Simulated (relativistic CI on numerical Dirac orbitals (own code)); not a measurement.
## Electric-dipole transitions in Sg⁹²⁺

Calculated at this level of theory: Dirac-Coulomb-Breit CI, orbitals from a KLI potential per configuration, a model potential for QED, unscaled Slater integrals (own radial code, finite nucleus).

Configuration list (outside the closed core [Ne]): 3s2 3p2, 3s2 3p 3d, 3s 3p3, 3s2 3d2, 3p4, 3s 3p2 3d, 3p2 3d2, 3s 3p 3d2, 3p3 3d, 3s2 3d 4s, 3s2 3p 4s, 3s2 3d 4p, 3s2 3p 4p, 3s 3p 3d 4s, 3p3 4s, 3s2 3p 4d. Levels of other configurations are missing.

```
λ vac (Å)                 Lower                  Upper   A (s⁻¹)  E lower (10³ cm⁻¹)  E upper (10³ cm⁻¹)
   2.2825      3s2 3p2 1D_2 [3]  3s2 3p 4s 3P°_1 [145]  2.96e+14             17730.7             61541.6
   4.6569   3s2 3p 3d 3F°_2 [6]      3s2 3d2 3F_2 [44]  6.22e+13             20416.9             41890.3
   4.7072      3s 3p3 3P°_2 [4]      3s2 3d2 3F_2 [39]  5.41e+13             20139.5             41383.5
   4.7258  3s2 3p 3d 3P°_2 [10]      3s2 3d2 3P_1 [77]  1.47e+14             24098.2             45258.5
   4.7296      3s2 3p2 3P_1 [2]      3s 3p3 1D°_2 [25]  4.64e+13             17628.4             38771.8
   4.7303      3s2 3p2 3P_0 [1]    3s2 3p 3d 3D°_1 [7]  1.75e+14                 0.0             21140.2
   4.7305    3s 3p2 3d 3D_1 [8]   3s 3p 3d2 3D°_1 [60]  1.23e+14             23003.4             44142.8
   4.7338   3s 3p2 3d 3D_2 [13]   3s 3p 3d2 3D°_1 [99]  1.56e+14             26825.9             47950.6
   4.7367      3s2 3p2 3P_1 [2]   3s2 3p 3d 3P°_1 [24]  1.54e+14             17628.4             38740.3
   4.7382  3s2 3p 3d 3P°_2 [10]      3s2 3d2 3P_2 [76]  1.16e+14             24098.2             45203.4
   4.7417    3s 3p2 3d 3D_2 [9]   3s 3p 3d2 3D°_2 [61]  1.48e+14             23107.7             44197.0
   4.7442   3s2 3p 3d 3D°_1 [7]    3s 3p2 3d 3P_0 [47]  2.92e+14             21140.2             42218.5
   4.7485      3s 3p3 1P°_1 [5]    3s 3p2 3d 3D_1 [40]  1.69e+14             20398.1             41457.4
   4.7526      3s2 3p2 1D_2 [3]      3s 3p3 1D°_2 [25]  1.47e+14             17730.7             38771.8
   4.7536  3s2 3p 3d 3F°_3 [11]      3s2 3d2 1G_4 [75]  1.29e+14             24134.8             45171.5
   4.7606   3s 3p2 3d 3G_4 [30]  3s 3p 3d2 3F°_4 [148]  9.85e+13             40647.1             61652.9
   4.7615   3s 3p2 3d 3D_3 [12]   3s 3p 3d2 3F°_4 [96]  1.33e+14             26628.9             47630.6
   4.7629  3s2 3p 3d 3P°_2 [10]      3s2 3d2 3F_3 [74]  4.82e+13             24098.2             45093.6
   4.7631      3s 3p3 3P°_2 [4]    3s 3p2 3d 3D_2 [38]  8.94e+13             20139.5             41134.4
   4.7652      3s 3p3 1P°_1 [5]      3s2 3d2 3F_2 [39]  4.19e+13             20398.1             41383.5
   4.7695   3s2 3p 3d 3F°_2 [6]      3s2 3d2 3F_2 [39]  5.25e+13             20416.9             41383.5
   4.7702   3s 3p2 3d 3D_2 [13]   3s 3p 3d2 3G°_3 [98]  1.01e+14             26825.9             47789.2
   4.7713  3s2 3p 3d 3F°_3 [11]      3s2 3d2 3F_3 [74]  1.03e+14             24134.8             45093.6
   4.7732   3s 3p2 3d 3D_2 [13]   3s 3p 3d2 3D°_2 [97]  1.10e+14             26825.9             47776.1
   4.7816   3s 3p2 3d 3D_3 [12]   3s 3p 3d2 3F°_3 [95]  9.25e+13             26628.9             47542.3
   4.7837   3s 3p2 3d 3D_3 [12]   3s 3p 3d2 3P°_2 [94]  6.52e+13             26628.9             47533.3
   4.7897      3s 3p3 3P°_2 [4]    3s 3p2 3d 3D_1 [35]  5.70e+13             20139.5             41017.4
   4.8011      3s2 3p2 1D_2 [3]   3s2 3p 3d 3F°_3 [22]  7.40e+13             17730.7             38559.4
   4.8045     3s2 3p2 3P_2 [14]     3s 3p3 1P°_1 [121]  1.28e+14             35484.2             56297.8
   4.8065      3s 3p3 3P°_2 [4]    3s 3p2 3d 1F_3 [34]  5.68e+13             20139.5             40944.6
   4.8193   3s2 3p 3d 3D°_1 [7]      3s2 3d2 3F_2 [44]  2.01e+14             21140.2             41890.3
   4.8293  3s2 3p 3d 3F°_4 [42]   3s 3p2 3d 3F_4 [162]  1.05e+14             41661.5             62368.6
   4.8354  3s2 3p 3d 3F°_3 [11]    3s 3p2 3d 3D_2 [73]  7.23e+13             24134.8             44815.6
   4.8446   3s2 3p 3d 3F°_2 [6]    3s 3p2 3d 3D_1 [37]  7.25e+13             20416.9             41058.3
   4.8461      3s2 3p2 1D_2 [3]      3s 3p3 3P°_1 [21]  9.02e+13             17730.7             38365.9
   4.8485   3s2 3p 3d 3F°_2 [6]    3s 3p2 3d 3G_3 [36]  6.86e+13             20416.9             41042.1
   4.8491     3s 3p3 1D°_2 [25]   3s 3p2 3d 3F_2 [133]  1.63e+14             38771.8             59394.2
   4.8517    3s 3p2 3d 3D_2 [9]      3p3 3d 3F°_3 [53]  9.06e+13             23107.7             43718.8
   4.8572  3s2 3p 3d 3F°_3 [22]   3s 3p2 3d 3F_3 [129]  1.16e+14             38559.4             59147.5
   4.8637  3s2 3p 3d 3P°_2 [10]    3s 3p2 3d 3F_3 [70]  4.09e+13             24098.2             44658.7
   4.8715   3s2 3p 3d 3F°_2 [6]    3s 3p2 3d 1F_3 [34]  2.80e+13             20416.9             40944.6
   4.9078     3s 3p3 1D°_2 [25]   3s 3p2 3d 3F_3 [129]  7.88e+13             38771.8             59147.5
   4.9146     3s2 3p2 3P_2 [14]     3s 3p3 3P°_2 [120]  7.51e+13             35484.2             55831.7
   4.9188     3s2 3d2 3F_2 [44]  3s 3p 3d2 3G°_3 [159]  2.05e+14             41890.3             62220.2
   4.9422   3s 3p2 3d 1F_3 [34]     3p3 3d 3G°_4 [138]  6.75e+13             40944.6             61178.4
```

Terms are leading LS components. Brackets give the number of a level in order of energy, since labels repeat. The list gives strong lines, with weight on those to low levels, without lines whose two gauges differ by over a factor of 2.5, among the lowest 200 of 434 levels, so that lines to higher ones, which can be the strongest, are missing. Levels whose partners in the same complex of configurations lie outside the list can be far off, and so can their lines. Rates are taken at the computed energies, electric ones in the length gauge.

At this charge energies of transitions that change n are usually good to better than 1 %, and those within a shell (Δn = 0) to a few per cent.

LS names give the leading component of a level, which can be under half, so a name can repeat, a term be missing and a line seem to break the LS rules.

Cost: the calculation behind this took 0.51 s on one thread (processor not recorded).
